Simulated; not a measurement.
`CC[SiH2][GaH2]` + NH₃ → `N[SiH2][GaH2]` + `CC`  (ligand exchange at the Si–C bond)

Gas-phase electronic energies from the program, PBE0-D4/def2-TZVP geometries. CCSD(T)/CBS adds triple-zeta CCSD(T) − MP2 to the extrapolated MP2 energy (def2 sets, frozen cores). This one scheme is used for every species. Functionals use def2-TZVPP. For Ga outer-core shells are correlated without core-valence functions, which leaves a few kJ/mol of doubt a bond. Scalar relativity is left out up to krypton. Each species was taken in one conformer, which may not be the lowest.

`CC[SiH2][GaH2]`:

Z-matrix (Å, degrees):
```
C
C 1 1.525
H 1 1.093 2 111.7
H 1 1.094 2 111.4 3 120.1
H 1 1.094 2 111.4 3 -120.0
Si 2 1.886 1 113.0 3 -179.4
H 2 1.095 1 110.3 3 59.2
H 2 1.095 1 110.5 3 -57.9
Ga 6 2.414 2 113.5 1 -59.2
H 6 1.495 2 109.1 1 62.0
H 6 1.495 2 110.1 1 178.5
H 9 1.575 6 121.2 2 176.9
H 9 1.578 6 121.9 2 -3.5
```

NH₃:

Z-matrix (Å, degrees):
```
N
H 1 1.013
H 1 1.013 2 107.1
H 1 1.013 2 107.1 3 -114.5
```

`N[SiH2][GaH2]`:

```xyz
9

N    -1.661   -0.112    0.005
Si   -0.098   -0.385   -0.680
Ga    1.570    0.683    0.694
H    -1.773   -0.145    1.005
H    -2.487   -0.456   -0.458
H    -0.106    0.170   -2.064
H     0.281   -1.829   -0.845
H     1.248    1.110    2.178
H     3.026    0.964    0.165
```

`CC`:

```xyz
8

C     0.145    0.218    0.713
C    -0.145   -0.218   -0.713
H    -0.756    0.594    1.205
H     0.526   -0.610    1.314
H     0.891    1.016    0.742
H     0.755   -0.594   -1.205
H    -0.526    0.610   -1.314
H    -0.891   -1.016   -0.742
```

Task: Is it downhill or uphill in electronic energy at CCSD(T)/CBS, and by how much? (Estimate.)

Result: The calculation gave: Downhill: ΔE = -45.6 kJ/mol.

Task: What do these levels give: PBE-D4, PBE, BHLYP, CAM-B3LYP, SCS-MP2/def2-TZVPP, HF/def2-QZVPP? (Best estimate.)

Result: the program gave: PBE-D4 -40.9, PBE -45.2, BHLYP -59.4, CAM-B3LYP -57.5, SCS-MP2/def2-TZVPP -50.0, HF/def2-QZVPP -65.6 kJ/mol.

Largest T1 diagnostic among the species: 0.012.

In def2-TZVPP, CCSD(T) changes the Hartree–Fock value by +19.5 kJ/mol (the triples alone add +2.9 kJ/mol) and MP2 changes it by +18.7 kJ/mol. Leaving LDA and LC-ωPBE aside and taking each functional with its dispersion term where it has one, the values, not all of them listed here, spread over 14.1 kJ/mol, from B2PLYP to revPBE-D4. From BLYP to BHLYP (50 % exact exchange), in def2-TZVPP and without D4, ΔE moves by −4.0 kJ/mol.

Wall-clock times of runs on species here (4 to 13 atoms): revPBE-D4/def2-TZVPP single point (4 runs), 0.56 to 2.1 s each on 2 to 4 threads; PBE-D4/def2-TZVPP single point (4 runs), 0.75 to 2.5 s each on 2 to 4 threads; LC-wPBE/def2-TZVPP single point (3 runs), 0.75 to 2.5 s each on 2 to 4 threads; PBE0-D4/def2-TZVP relaxation (4 runs), 2.4 to 54 s each on 2 to 4 threads; CCSD(T)/def2-TZVPP single point (4 runs), 1.6 to 72 s each on 2 to 4 threads; CCSD(T)/def2-QZVPP single point (2 runs), 10 s to 4.8 min each on 2 threads. They ran on various AMD EPYC, Arm Neoverse and Intel Xeon processors (where recorded). Some hosts were shared, so the times are rough. The program was a development build.
